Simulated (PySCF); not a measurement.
One of the candidates below gave these computed data.

All candidates are C5H10OSi.

* UV, strongest line: among the 8 lowest singlet transitions: S4 at 7.26 eV (171 nm, f = 0.143) [TDDFT wB97X-D/def2-SVPD]
* Polarisability: 87.5 au [wB97X-D/def2-SVPD]
* Dipole: 1.17 D [wB97X-D/def2-SVPD]
* Triplet: lowest triplet excitation (Tamm–Dancoff): 4.58 eV [TDA wB97X-D/def2-SVPD]
* Rotational structure: rotational constants A, B, C: 3.956, 1.683, 1.263 GHz [GFN2-xTB]
* UV, first state: lowest singlet excitation: 6.30 eV (197 nm, f = 0.021) [TDDFT wB97X-D/def2-SVPD]

Electronic properties: PySCF, gas phase, density fitting. Levels stand in brackets. Geometry: GFN2-xTB, one conformer, isolated molecule.

Task: Which candidate is it?
A. `CO[C@@H]1C=CC[SiH2]1`
B. `C=C(OC)[C@@H]1C[SiH2]1`
C. `C=C/C=C\[SiH2]OC`
D. `C=C/C=C/O[SiH2]C`

Result: A. It is `CO[C@@H]1C=CC[SiH2]1`. Numbering: `[CH3:1][O:2][C@@H:3]1[CH:4]=[CH:5][CH2:6][SiH2:7]1`. Its formula, C5H10OSi, gives 2 degrees of unsaturation: 1 ring and 1 π bond in the structure found. The optimised geometry has point group C1 and is an asymmetric top.

The others, at the same levels:
- `C=C(OC)[C@@H]1C[SiH2]1` fails: its computed lowest singlet excitation is 5.82 eV (213 nm, f = 0.291) (against 6.30 eV), lowest triplet excitation (Tamm–Dancoff) is 4.33 eV (against 4.58 eV) and static isotropic polarisability is 93.6 au (against 87.5 au).
- `C=C/C=C\[SiH2]OC` fails: its computed lowest singlet excitation is 5.49 eV (226 nm, f = 0.635) (against 6.30 eV), lowest triplet excitation (Tamm–Dancoff) is 3.16 eV (against 4.58 eV) and static isotropic polarisability is 95.0 au (against 87.5 au).
- `C=C/C=C/O[SiH2]C` fails: its computed lowest singlet excitation is 5.62 eV (221 nm, f = 0.959) (against 6.30 eV), lowest triplet excitation (Tamm–Dancoff) is 3.21 eV (against 4.58 eV) and static isotropic polarisability is 100.5 au (against 87.5 au).

Each candidate is one conformer, not necessarily the lowest. The conformers computed, where there is a choice (atom-mapped SMILES and torsion angles):
- `[CH2:1]=[C:2]([O:3][CH3:4])[C@@H:5]1[CH2:6][SiH2:7]1`: C1–C2–O3–C4 0°, C1–C2–C5–C6 -143°
- `[CH2:1]=[CH:2]/[CH:3]=[CH:4]\[SiH2:5][O:6][CH3:7]`: C1–C2–C3–C4 -178°, C3–C4–Si5–O6 39°, C4–Si5–O6–C7 53°
- `[CH2:1]=[CH:2]/[CH:3]=[CH:4]/[O:5][SiH2:6][CH3:7]`: C1–C2–C3–C4 180°, C3–C4–O5–Si6 180°, C4–O5–Si6–C7 180°

The conformers of `CO[C@@H]1C=CC[SiH2]1` aren't listed.

Run times: 4 timed runs behind this (TDDFT wB97X-D/def2-SVPD; inputs of 17 atoms) took 59 s to 1.9 min of wall time each, on one thread of various Arm Neoverse processors. The hosts were shared with other jobs, which can slow a run.
